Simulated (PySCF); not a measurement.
A calculated (UHF, PySCF 2.14, cc-pVDZ-X2C, scalar relativity by spin-free X2C-1e) atom or ion has these occupied shells.

```csv
shell,electrons,orbital energy (eV),"rms radius, mean of both spins (bohr)"
1s α,1,-113236.7,0.0155
1s β,1,-113236.6,0.0155
2s α,1,-21269.6,0.0629
2s β,1,-21269.5,0.0629
2p α,3,-17888.9,0.0592
2p β,3,-17888.9,0.0592
3s α,1,-5445.8,0.160
3s β,1,-5445.7,0.160
3p α,3,-4487.7,0.165
3p β,3,-4487.5,0.165
3d α,5,-3574.9,0.152
3d β,5,-3574.7,0.152
4s α,1,-1434.4,0.346
4s β,1,-1434.2,0.346
4p α,3,-1114.6,0.371
4p β,3,-1114.5,0.371
4d α,5,-765.25,0.390
4d β,5,-765.14,0.390
4f α,7,-399.17,0.391
4f β,7,-398.90,0.391
5s α,1,-342.32,0.725
5s β,1,-341.67,0.725
5p α,3,-240.78,0.811
5p β,3,-239.88,0.811
5d α,5,-122.50,0.964
5d β,5,-121.04,0.964
6s α,1,-69.891,1.59
6s β,1,-68.884,1.59
6p α,3,-41.247,1.90
6p β,3,-40.524,1.90
5f α,1,-22.328,1.53
7s α,1,-13.850,3.94
7s β,1,-12.691,3.94
7p α,1,-8.996,4.95
```

Problem. Name the element and its charge.

Solution. Pa⁺ (protactinium, charge +1), in [Rn] 5f1 7s2 7p1, one real determinant (an excited configuration).
